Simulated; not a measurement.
Reaction (ligand exchange at a Zr–N bond): `CC(C)(C)[NH][Zr]([F])([F])[F]` + dimethylamine → `C[N](C)[Zr]([F])([F])[F]` + tert-butylamine

Calculated with an electronic-structure code (gas phase, PBE0-D4/def2-TZVP geometries, no zero-point term in ΔE). CBS: MP2 limit from def2 TZ/QZ plus the TZ coupled-cluster correction, frozen cores. DFT in def2-TZVPP. B3LYP here is the variant with VWN-RPA as its local correlation; programs differ in this. HSE06 is defined as in plane-wave codes. def2 core potentials past Kr. For Zr outer-core shells are correlated without core-valence functions, which leaves a few kJ/mol of doubt a bond. One conformer a species, not always the lowest.

```csv
level,ΔE (kJ/mol),difference from CCSD(T)/CBS
LDA (SPW92),3.4,-1.8
revPBE-D4,1.0,-4.2
BLYP-D4,1.9,-3.3
r2SCAN-D4,2.9,-2.3
B97M-V,3.8,-1.4
PBE0-D4,3.4,-1.8
B3LYP-D4,3.4,-1.8
r2SCANh-D4,3.4,-1.8
r2SCAN0-D4,4.1,-1.1
HSE06-D4,3.2,-2.0
BHLYP-D4,5.7,0.5
CAM-B3LYP-D4,4.9,-0.3
ωB97X-V,5.3,0.1
ωB97M-V,5.8,0.6
B2PLYP,1.4,-3.8
PBE-QIDH,3.4,-1.8
PBE,-0.9,-6.1
BLYP,-2.7,-7.9
r2SCAN,1.9,-3.3
PBE0,0.9,-4.3
B3LYP,-0.6,-5.8
r2SCANh,2.3,-2.9
r2SCAN0,2.9,-2.3
BHLYP,2.1,-3.1
CAM-B3LYP,2.1,-3.1
LC-ωPBE,3.7,-1.5
RPA@PBE/def2-TZVPP,5.2,0.0
HF/def2-SVP,3.7,-1.5
MP2/def2-SVP,5.5,0.3
CCSD/def2-SVP,5.6,0.4
CCSD(T)/def2-SVP,5.8,0.6
HF/def2-TZVPP,3.4,-1.8
SCS-MP2/def2-TZVPP,3.9,-1.3
CCSD/def2-TZVPP,5.0,-0.2
CCSD(T)/def2-TZVPP,5.1,-0.1
MP2/def2-QZVPP,4.1,-1.1
SCS-MP2/def2-QZVPP,3.9,-1.3
HF/CBS(def2),3.0,-2.2
MP2/CBS(def2),4.3,-0.9
CCSD/CBS(def2),5.1,-0.1
CCSD(T)/CBS,5.2,0
```

Largest T1 diagnostic among the species: 0.016.

From BLYP to BHLYP (50 % exact exchange), in def2-TZVPP and without D4, ΔE moves by +4.7 kJ/mol. The D4 term adds +4.0 kJ/mol with B3LYP and +2.5 kJ/mol with PBE0; it sums over pairs of atoms, weighted by their polarisabilities, and B3LYP, whose exchange is more repulsive, gets the larger term. Leaving LDA and LC-ωPBE aside and taking each functional with its dispersion term where it has one, the values spread over 4.8 kJ/mol, from revPBE-D4 to ωB97M-V. LDA lies +4.4 kJ/mol from PBE without D4.

CCSD(T)/CBS has its own doubt, a few kJ/mol and more with outer-core shells, so smaller differences from it don't rank the levels.

Wall times of runs on species here (10 to 19 atoms): BLYP-D4/def2-TZVPP single point (4 runs), 1.4 to 9.5 s each on 2 to 5 threads, plus one NVIDIA H100 GPU for 2 of the runs; r2SCAN-D4/def2-TZVPP single point (4 runs), 2.9 to 12 s each on 2 to 5 threads, plus one NVIDIA H100 GPU for 2 of the runs; B97M-V/def2-TZVPP single point (4 runs), 5.5 to 14 s each on 2 to 5 threads, plus one NVIDIA H100 GPU for 2 of the runs; PBE0-D4/def2-TZVP vibrational analysis (3 runs), 67 s to 5.1 min each on 2 to 4 threads, plus one NVIDIA H100 GPU for one of the runs. The processor was AMD EPYC 7R13 (where recorded). Some hosts and some GPUs were shared with other jobs. The program was a development build.
